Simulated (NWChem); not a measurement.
```json
[
 {"": "A", "SMILES": "[Si](F)Cl", "formula": "SiClF, singlet", "geometry optimised at": "PBE0/def2-SVP"},
 {"": "B", "SMILES": "[Br][TiH3]", "formula": "TiH3Br", "geometry optimised at": "PBE0/def2-SVP"},
 {"": "C", "SMILES": "[Br][ZrH3]", "formula": "ZrH3Br", "geometry optimised at": "PBE0/def2-SVP"},
 {"": "D", "SMILES": "[F][Ge][Cl]", "formula": "GeClF, singlet", "geometry optimised at": "PBE0/def2-SVP"}
]
```

Question: Rank by lowest singlet excitation energy, lowest first, as NWChem gives it at PBE/def2-SVPD, TDA; def2 core potentials past Kr.

Answer: B (3.12 eV), C (3.71 eV), D (4.24 eV), A (4.54 eV)
